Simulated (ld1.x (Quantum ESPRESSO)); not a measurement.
# Logarithmic derivatives: actinium, PAW

- Element: actinium
- Generator: ld1.x (Quantum ESPRESSO) 7.5
- Type: PAW
- Functional: LDA (PZ)
- Relativity: scalar-relativistic
- Frozen core: [Xe] 4f14 5d10
- Valence charge: 11
- Reference configuration: 5f0 6s2 6p6 6d1 7s0 7p0 (charge +2)
- Partial waves: 6s (bound): rcut 2.00, rcutus 2.60 bohr; 7s (bound, empty): rcut 2.00, rcutus 2.60 bohr; 6p (bound): rcut 2.85, rcutus 3.65 bohr; 7p (bound, empty): rcut 2.85, rcutus 3.65 bohr; 6d (bound): rcut 3.00, rcutus 3.80 bohr; 6d channel at -0.3 Ry: rcut 3.00, rcutus 3.80 bohr; 5f (bound, empty): rcut 1.85, rcutus 2.45 bohr; 5f channel at -0.45 Ry: rcut 1.85, rcutus 2.45 bohr
- Local potential: all-electron potential smoothed inside 2.05 bohr (lloc = -1)
- Core correction: a·sin(br)/r model core, default radius (ld1.x builds one for every PAW set, though the input has nlcc=.false.)
- Augmentation charge: PSQ, inside the norm-conserving radii

The phase is arctan(r·u′/u) with u = r·R(r), unwrapped; energies in Ry, scanned from -6 to 5 Ry. A pole is an energy at which the radial function vanishes at the test radius. The pseudo phase is shifted by a multiple of π to meet the all-electron one at the reference energy, and phase errors are pseudo minus all-electron; the curves can meet again beyond the range given. Levels narrower than the energy grid can be missing from the lists of poles.

```json
{"channel": "p", "radius (bohr)": "4.08", "reference energy (Ry)": "-0.71", "poles, all-electron": "-2.37, 0.71", "poles, pseudo": "-2.37, 0.42, 1.95", "unbroken range about the reference energy with phases within 0.05 rad": "below 0.4", "phase error 1 Ry above the reference energy (rad)": "-0.039"}
{"channel": "d", "radius (bohr)": "4.08", "reference energy (Ry)": "-1.00", "poles, all-electron": "-0.71, 2.30", "poles, pseudo": "-0.71, 1.68", "unbroken range about the reference energy with phases within 0.05 rad": "below 0.3", "phase error 1 Ry above the reference energy (rad)": "-0.002"}
{"channel": "f", "radius (bohr)": "4.08", "reference energy (Ry)": "-0.91", "poles, all-electron": "-0.86, 1.23, 4.74", "poles, pseudo": "-0.86, 1.24, 4.95", "unbroken range about the reference energy with phases within 0.05 rad": "below 2.5", "phase error 1 Ry above the reference energy (rad)": "+0.000"}
```

The ghost test of this file was not conclusive. Its overlap operator is not positive definite in a basis up to 400 Ry (lowest eigenvalue s -0.09, d -0.24), so the file is unfit for use: the generalised eigenproblem breaks down once the basis is large enough, and its test numbers describe a broken file.

Phases in the p channel:

```json
{"E (Ry)": "-6.00", "all-electron": "1.459", "pseudo": "1.458"}
{"E (Ry)": "-5.48", "all-electron": "1.452", "pseudo": "1.452"}
{"E (Ry)": "-4.96", "all-electron": "1.444", "pseudo": "1.443"}
{"E (Ry)": "-4.44", "all-electron": "1.433", "pseudo": "1.433"}
{"E (Ry)": "-3.92", "all-electron": "1.420", "pseudo": "1.419"}
{"E (Ry)": "-3.40", "all-electron": "1.400", "pseudo": "1.399"}
{"E (Ry)": "-2.88", "all-electron": "1.363", "pseudo": "1.362"}
{"E (Ry)": "-2.36", "all-electron": "-1.594", "pseudo": "-1.595"}
{"E (Ry)": "-1.84", "all-electron": "-1.807", "pseudo": "-1.809"}
{"E (Ry)": "-1.32", "all-electron": "-1.938", "pseudo": "-1.940"}
{"E (Ry)": "-0.80", "all-electron": "-2.480", "pseudo": "-2.481"}
{"E (Ry)": "-0.28", "all-electron": "-4.278", "pseudo": "-4.293"}
{"E (Ry)": "0.24", "all-electron": "-4.612", "pseudo": "-4.647"}
{"E (Ry)": "0.76", "all-electron": "-4.721", "pseudo": "-4.877"}
{"E (Ry)": "1.28", "all-electron": "-4.797", "pseudo": "-7.646"}
{"E (Ry)": "1.80", "all-electron": "-4.893", "pseudo": "-7.831"}
{"E (Ry)": "2.32", "all-electron": "-5.155", "pseudo": "-7.899"}
{"E (Ry)": "2.84", "all-electron": "-6.998", "pseudo": "-7.964"}
{"E (Ry)": "3.36", "all-electron": "-7.630", "pseudo": "-8.083"}
{"E (Ry)": "3.88", "all-electron": "-7.752", "pseudo": "-8.725"}
{"E (Ry)": "4.40", "all-electron": "-7.808", "pseudo": "-10.643"}
{"E (Ry)": "4.92", "all-electron": "-7.844", "pseudo": "-10.864"}
```

Cost: the run behind this took 1.6 s of wall time on one thread (processor not recorded).
